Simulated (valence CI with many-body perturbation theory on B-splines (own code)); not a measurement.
**Bk89+: E2, E3, M1, M2 decay**

Computed by configuration interaction combined with many-body perturbation theory (CI+MBPT): six valence electrons over a frozen Dirac-Fock core [He], radial functions for each j: 9 s, 9 p, 8 d, 6 f, 3 g, 1 h, with the one-electron correlation potential Σ1, the two-electron term Σ2, the three-electron term Σ3, Breit, model QED; selected CI, second order for the rest, scaled by the run's own slope (own B-spline code, finite nucleus).

The last digits are not significant, and no measured levels were compared; by estimate large intervals hold to a few tenths of a per cent, small ones and those within an open d or f shell to about a per cent. Among the levels kept, up to 1800 cm⁻¹ of a level comes from second order outside the variational space, and about a tenth of that is noise between levels of different J, which matters for small intervals.

Lines 1 to 50 of 50 in falling wavelength, among levels below 20887 eV, chosen from the decays that carry over 1 % of a level's rate. Wavelengths and rates use the calculated energies. Electric multipoles are in the length gauge with retardation, E1 and E2 with the static RPA response of the core. M1 uses the relativistic operator with retardation. Weak lines are less certain than strong ones. Lines between different terms over intervals too small for the method are left out, as are lines whose strength nearly cancels. The highest levels of a list are the least certain.

Levels are named by their leading jj configuration (3d3/2^4 stands for four electrons in 3d with j = 3/2), which in mixed levels can hold well under half, so a name can repeat and another be missing. Letters in brackets count levels of one name in rising energy.

```tsv
λ vac (nm)	Upper	Lower	Type	A (s⁻¹)	Branch %
13.32	(2s^2 2p1/2^2 2p3/2^2) J=0	(2s^2 2p1/2^2 2p3/2^2) J=2	E2	2.15e+02	100.0
0.2455	(2s^2 2p1/2 2p3/2^3) J=1	(2s^2 2p1/2^2 2p3/2^2) J=0	M1	3.65e+11	27.3
0.2447	(2s^2 2p1/2 2p3/2^3) J=2	(2s^2 2p1/2^2 2p3/2^2) J=0	E2	6.41e+09	1.1
0.2420	(2s^2 2p1/2 2p3/2^2 3p1/2) J=1 [a]	(2s^2 2p1/2^2 2p3/2 3p1/2) J=1	M1	9.49e+11	18.0
0.2419	(2s^2 2p1/2 2p3/2^2 3p1/2) J=1 [a]	(2s^2 2p1/2^2 2p3/2 3p1/2) J=2	M1	1.90e+11	3.6
0.2416	(2s^2 2p1/2 2p3/2^2 3p1/2) J=2 [a]	(2s^2 2p1/2^2 2p3/2 3p1/2) J=2	M1	8.56e+11	11.0
0.2411	(2s^2 2p1/2 2p3/2^2 3p1/2) J=3	(2s^2 2p1/2^2 2p3/2 3p1/2) J=2	M1	1.88e+11	1.9
0.2410	(2s^2 2p1/2 2p3/2^3) J=1	(2s^2 2p1/2^2 2p3/2^2) J=2	M1	9.54e+11	71.4
0.2410	(2s^2 2p1/2 2p3/2^3) J=1	(2s^2 2p1/2^2 2p3/2^2) J=2	E2	1.75e+10	1.3
0.2403	(2s^2 2p1/2 2p3/2^3) J=2	(2s^2 2p1/2^2 2p3/2^2) J=2	M1	5.68e+11	94.9
0.2403	(2s^2 2p1/2 2p3/2^3) J=2	(2s^2 2p1/2^2 2p3/2^2) J=2	E2	2.43e+10	4.1
0.2381	(2s^2 2p3/2^4) J=0	(2s^2 2p1/2 2p3/2^3) J=2	E2	7.32e+10	1.9
0.2376	(2s^2 2p1/2 2p3/2^2 3p1/2) J=2 [b]	(2s^2 2p1/2^2 2p3/2 3p1/2) J=1	M1	2.84e+11	2.1
0.2376	(2s^2 2p1/2 2p3/2^2 3p1/2) J=2 [b]	(2s^2 2p1/2^2 2p3/2 3p1/2) J=2	M1	1.93e+11	1.4
0.2374	(2s^2 2p3/2^4) J=0	(2s^2 2p1/2 2p3/2^3) J=1	M1	2.34e+12	59.9
0.2371	(2s^2 2p1/2 2p3/2^2 3p1/2) J=1 [b]	(2s^2 2p1/2^2 2p3/2 3p1/2) J=1	M1	9.85e+10	1.2
0.2371	(2s^2 2p1/2 2p3/2^2 3p1/2) J=1 [b]	(2s^2 2p1/2^2 2p3/2 3p1/2) J=2	M1	4.93e+11	5.9
0.2334	(2s^2 2p1/2 2p3/2^2 3p1/2) J=0	(2s^2 2p1/2^2 2p3/2 3p1/2) J=1	M1	6.02e+11	4.6
0.08393	(2s^2 2p1/2^2 2p3/2 3p1/2) J=2	(2s^2 2p1/2^2 2p3/2^2) J=0	E2	2.54e+12	20.7
0.08393	(2s^2 2p1/2^2 2p3/2 3p1/2) J=1	(2s^2 2p1/2^2 2p3/2^2) J=0	M1	3.28e+11	4.2
0.08360	(2s^2 2p1/2 2p3/2^2 3p1/2) J=1 [a]	(2s^2 2p1/2 2p3/2^3) J=2	E2	1.31e+12	24.9
0.08360	(2s^2 2p1/2 2p3/2^2 3p1/2) J=1 [a]	(2s^2 2p1/2 2p3/2^3) J=2	M1	1.68e+11	3.2
0.08357	(2s^2 2p1/2 2p3/2^2 3p1/2) J=2 [a]	(2s^2 2p1/2 2p3/2^3) J=2	M1	5.81e+11	7.5
0.08351	(2s^2 2p1/2 2p3/2^2 3p1/2) J=1 [a]	(2s^2 2p1/2 2p3/2^3) J=1	E2	1.31e+12	24.9
0.08351	(2s^2 2p1/2 2p3/2^2 3p1/2) J=1 [a]	(2s^2 2p1/2 2p3/2^3) J=1	M1	8.46e+11	16.0
0.08350	(2s^2 2p1/2 2p3/2^2 3p1/2) J=3	(2s^2 2p1/2 2p3/2^3) J=2	E2	7.81e+12	79.7
0.08350	(2s^2 2p1/2 2p3/2^2 3p1/2) J=3	(2s^2 2p1/2 2p3/2^3) J=2	M1	1.69e+11	1.7
0.08348	(2s^2 2p1/2 2p3/2^2 3p1/2) J=2 [a]	(2s^2 2p1/2 2p3/2^3) J=1	E2	5.89e+12	75.6
0.08341	(2s^2 2p1/2 2p3/2^2 3p1/2) J=3	(2s^2 2p1/2 2p3/2^3) J=1	E2	1.30e+12	13.3
0.08341	(2s^2 2p1/2^2 2p3/2 3p1/2) J=2	(2s^2 2p1/2^2 2p3/2^2) J=2	E2	9.17e+12	74.8
0.08341	(2s^2 2p1/2^2 2p3/2 3p1/2) J=2	(2s^2 2p1/2^2 2p3/2^2) J=2	M1	5.04e+11	4.1
0.08341	(2s^2 2p1/2^2 2p3/2 3p1/2) J=1	(2s^2 2p1/2^2 2p3/2^2) J=2	E2	6.61e+12	84.1
0.08341	(2s^2 2p1/2^2 2p3/2 3p1/2) J=1	(2s^2 2p1/2^2 2p3/2^2) J=2	M1	8.39e+11	10.7
0.08308	(2s^2 2p1/2 2p3/2^2 3p1/2) J=2 [b]	(2s^2 2p1/2 2p3/2^3) J=2	E2	4.52e+12	33.9
0.08308	(2s^2 2p1/2 2p3/2^2 3p1/2) J=2 [b]	(2s^2 2p1/2 2p3/2^3) J=2	M1	3.40e+11	2.5
0.08302	(2s^2 2p1/2 2p3/2^2 3p1/2) J=1 [b]	(2s^2 2p1/2 2p3/2^3) J=2	E2	3.38e+12	40.4
0.08302	(2s^2 2p1/2 2p3/2^2 3p1/2) J=1 [b]	(2s^2 2p1/2 2p3/2^3) J=2	M1	4.32e+11	5.2
0.08299	(2s 2p1/2^2 2p3/2^2 3p1/2) J=0	(2s 2p1/2^2 2p3/2^3) J=2	E2	6.75e+12	3.7
0.08299	(2s^2 2p1/2 2p3/2^2 3p1/2) J=2 [b]	(2s^2 2p1/2 2p3/2^3) J=1	E2	1.29e+12	9.6
0.08299	(2s^2 2p1/2 2p3/2^2 3p1/2) J=2 [b]	(2s^2 2p1/2 2p3/2^3) J=1	M1	2.43e+11	1.8
0.08293	(2s^2 2p1/2 2p3/2^2 3p1/2) J=1 [b]	(2s^2 2p1/2 2p3/2^3) J=1	E2	3.38e+12	40.5
0.08293	(2s^2 2p1/2 2p3/2^2 3p1/2) J=1 [b]	(2s^2 2p1/2 2p3/2^3) J=1	M1	8.70e+10	1.0
0.08256	(2s^2 2p1/2 2p3/2^2 3p1/2) J=0	(2s^2 2p1/2 2p3/2^3) J=2	E2	6.77e+12	51.3
0.08248	(2s^2 2p1/2 2p3/2^2 3p1/2) J=0	(2s^2 2p1/2 2p3/2^3) J=1	M1	5.04e+11	3.8
0.07607	(2s^2 2p1/2^2 2p3/2 3p3/2) J=2	(2s^2 2p1/2^2 2p3/2^2) J=0	E2	2.81e+12	9.1
0.07584	(2s^2 2p1/2^2 2p3/2 3p3/2) J=3	(2s^2 2p1/2^2 2p3/2^2) J=2	E2	5.59e+12	17.7
0.07583	(2s^2 2p1/2^2 2p3/2 3p3/2) J=1	(2s^2 2p1/2^2 2p3/2^2) J=2	E2	5.60e+12	17.8
0.07545	(2s^2 2p1/2^2 2p3/2 3p3/2) J=0	(2s^2 2p1/2^2 2p3/2^2) J=2	E2	1.42e+13	32.0
0.07359	(2s^2 2p1/2^2 2p3/2 3d5/2) J=4	(2s^2 2p1/2^2 2p3/2^2) J=2	M2	6.61e+11	49.4
0.07359	(2s^2 2p1/2^2 2p3/2 3d5/2) J=4	(2s^2 2p1/2^2 2p3/2^2) J=2	E3	5.06e+10	3.8
```

Timing: the run behind this took 4.7 min on one thread of Intel Xeon at 2.3 GHz. The host was shared with other jobs, which can slow a run.
